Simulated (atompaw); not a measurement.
Logarithmic derivatives: nickel, PAW (atompaw)

nickel, PAW, made with atompaw 4.2.0.5 (PBE, scalar-relativistic). Core [Ar], reference 3d7 4s0 4p0 (charge +3). Waves: 4s (bound, empty): rc 2.10 bohr; 4s channel at -2.1 Ry: rc 1.95 bohr; 4p (bound, empty): rc 2.10 bohr; 4p channel at -0.9 Ry: rc 2.10 bohr; 3d (bound): rc 1.85 bohr; 3d channel at -2.2 Ry: rc 1.85 bohr. Local part: bessel scheme, radius 2.05 bohr. Core correction: smooth core density matched at 1.40 bohr. Augmentation charge: sinc compensation charge, radius 1.95 bohr; PAW radius 2.10 bohr; waves and projectors: custom rrkj gramschmidtortho.

The phase is arctan(r·u′/u) with u = r·R(r), unwrapped; energies in Ry, scanned from -5 to 5 Ry. A pole is an energy at which the radial function vanishes at the test radius. The pseudo phase is shifted by a multiple of π to meet the all-electron one at the reference energy, and phase errors are pseudo minus all-electron; the curves can meet again beyond the range given. Levels narrower than the energy grid can be missing from the lists of poles.

Task: For each channel, where are the poles, and over which energies does the pseudopotential scatter like the atom?

Result:

```
channel  radius (bohr)  reference energy (Ry)  poles, all-electron  poles, pseudo  unbroken range about the reference energy with phases within 0.05 rad  phase error 1 Ry above the reference energy (rad)
      s           2.11                  -2.46                 0.51           0.51                                                        the whole range                                             -0.000
      p           2.11                  -1.87                 1.83           1.77                                                              below 4.0                                             -0.000
      d           2.11                  -3.46          -3.29, 3.94    -3.29, 4.46                                                        the whole range                                             +0.000
```

Phases in the s channel:

| E (Ry) | all-electron | pseudo |
| --- | --- | --- |
| -5.00 | 1.194 | 1.194 |
| -4.76 | 1.165 | 1.165 |
| -4.52 | 1.129 | 1.129 |
| -4.28 | 1.084 | 1.084 |
| -4.04 | 1.026 | 1.026 |
| -3.80 | 0.949 | 0.949 |
| -3.56 | 0.842 | 0.842 |
| -3.32 | 0.686 | 0.686 |
| -3.08 | 0.457 | 0.457 |
| -2.84 | 0.130 | 0.130 |
| -2.60 | -0.266 | -0.266 |
| -2.36 | -0.628 | -0.628 |
| -2.12 | -0.895 | -0.895 |
| -1.88 | -1.075 | -1.075 |
| -1.64 | -1.199 | -1.199 |
| -1.40 | -1.288 | -1.288 |
| -1.16 | -1.353 | -1.353 |
| -0.92 | -1.404 | -1.404 |
| -0.68 | -1.445 | -1.445 |
| -0.44 | -1.478 | -1.478 |
| -0.20 | -1.506 | -1.506 |
| 0.04 | -1.531 | -1.531 |
| 0.28 | -1.552 | -1.552 |
| 0.52 | -1.572 | -1.572 |
| 0.76 | -1.589 | -1.589 |
| 1.00 | -1.606 | -1.606 |
| 1.24 | -1.622 | -1.621 |
| 1.48 | -1.637 | -1.637 |
| 1.72 | -1.651 | -1.651 |
| 1.96 | -1.666 | -1.666 |
| 2.20 | -1.681 | -1.681 |
| 2.44 | -1.696 | -1.696 |
| 2.68 | -1.712 | -1.712 |
| 2.92 | -1.729 | -1.728 |
| 3.16 | -1.748 | -1.746 |
| 3.40 | -1.768 | -1.766 |
| 3.64 | -1.790 | -1.788 |
| 3.88 | -1.815 | -1.812 |
| 4.12 | -1.845 | -1.841 |
| 4.36 | -1.880 | -1.874 |
| 4.60 | -1.922 | -1.914 |
| 4.84 | -1.975 | -1.963 |

The atompaw run behind this took 1.4 s on one thread (processor not recorded).
